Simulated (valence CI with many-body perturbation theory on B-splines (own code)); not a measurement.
## Th LXXVII: what the settings do

Calculated by valence CI with perturbative core correlation (CI+MBPT): four valence electrons over a frozen Dirac-Fock core [Ne], a basis of 6 s, 6 p, 5 d, 3 f, 1 g functions for each j, with the one-electron correlation potential Σ1, the two-electron term Σ2, the three-electron term Σ3, Breit, model QED; selected CI, second order for the rest, scaled by the run's own slope (own B-spline code, finite nucleus).

No measured spectrum was set against this ion. As an estimate, large intervals hold to a few tenths of a per cent, small ones and those within an open d or f shell to about a per cent.

The reference run has the lowest level (3s^2 3p1/2^2) J=0 and an ionisation energy of 10788.8 eV. Its largest variational space holds 10000 state functions.

Levels are named by their leading jj configuration (3d3/2^4 stands for four electrons in 3d with j = 3/2), which in mixed levels can hold well under half, so a name can repeat and another be missing.

Changed runs:
A. scale of Σ1 1 → 0; scale of Σ2 1 → 0; three-electron term on → off
B. correlating orbitals by l 3 3 3 2 1 → 2 6 4 2 0; highest l in the core sums 6 → 4
C. natural orbitals for correlation on → off
D. logarithmic knot step 0.27 → 1.1 (bad on purpose)

Excitation energies of the reference run in cm⁻¹, and shifts in cm⁻¹:

```tsv
Level	Reference	A	B	C	D
(3s^2 3p1/2 3p3/2) J=1	7424770	-4683	-114	-1378	+1535
(3s^2 3p1/2 3p3/2) J=2	7515900	-4268	+97	-965	+1527
(3s 3p1/2^2 3p3/2) J=2	9324000	-1603	-369	-1511	-1415
(3s 3p1/2^2 3p3/2) J=1	9576320	+561	-190	-846	-874
(3s^2 3p1/2 3d3/2) J=2	9700190	+841	+55	-951	+976
(3s^2 3p1/2 3d3/2) J=1	10206500	+8090	+730	+455	+411
(3s^2 3p1/2 3d5/2) J=2	11529100	+1926	+243	-931	+969
(3s^2 3p1/2 3d5/2) J=3	11551300	+1070	+523	-440	+1001
(3s 3p1/2^2 3d3/2) J=1	11647400	+4842	-294	-988	-1968
(3s 3p1/2^2 3d3/2) J=2	11727600	+5366	-30	-712	-1973
(3s 3p1/2^2 3d5/2) J=3	13428700	+5083	-86	-1030	-1977
(3s 3p1/2^2 3d5/2) J=2	13576600	+5825	+398	-146	-1989
Ionisation energy (eV)	10788.8	-1.3	-0.041	-0.6	+0.13
```

Cost: 4 timed runs behind this took 9.7 to 12 s of wall time each, on one thread of Arm Neoverse V1. The hosts were shared, so the times are rough.
